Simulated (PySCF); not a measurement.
# [Bi(CN)2]+ at several levels of theory

Computed with PySCF 2.14.0 (density fitting, no spin-orbit coupling) at the geometry relaxed with PBE0:

```xyz
5
[Bi(CN)2]+ (singlet)
Bi    0.0000    0.0000   -0.8021
C     1.5595    0.0000    0.7090
N     2.4577    0.0000    1.4521
C    -1.5595    0.0000    0.7090
N    -2.4577    0.0000    1.4521
```

| level | basis | state | HOMO (eV) | gap (eV) | charge on Bi1 (e) | dipole about the centre of mass (D) | largest force component (eV/Å) |
| --- | --- | --- | --- | --- | --- | --- | --- |
| PBE0 | Bi def2-SVP with ECP60, C def2-SVP, N def2-SVP | singlet | -15.21 | 3.86 | 1.36 | 4.24 | 0.01 |
| M06-L | the same | singlet | -13.95 | 2.21 | 1.48 | 4.44 | 0.66 |
| PBE0 | Bi def2-TZVP with ECP60, C def2-TZVP, N def2-TZVP | singlet | -15.19 | 3.85 | 1.36 | 4.27 | 0.67 |

Charges are Mulliken's, which hang on the basis. The relaxation used the grid (50, 194), these runs (75, 302) or, all-electron (x2c bases, spin-free X2C Hamiltonian), (99, 590).

Question: What does HF with Bi def2-SVP with ECP60, C def2-SVP, N def2-SVP give here?

Answer: state singlet, HOMO (eV) -18.16, gap (eV) 9.67, charge on Bi1 (e) 1.62, dipole about the centre of mass (D) 5.21, largest force component (eV/Å) 2.86. Time: 1 s on 2 threads of Arm Neoverse V2, with other jobs on the host, from an already converged density.

In the first row's basis the gap widens with exact exchange: 2.2 eV for M06-L (none); 3.9 eV for PBE0 (a fixed share); 9.7 eV for Hartree–Fock (rising or full at long range).
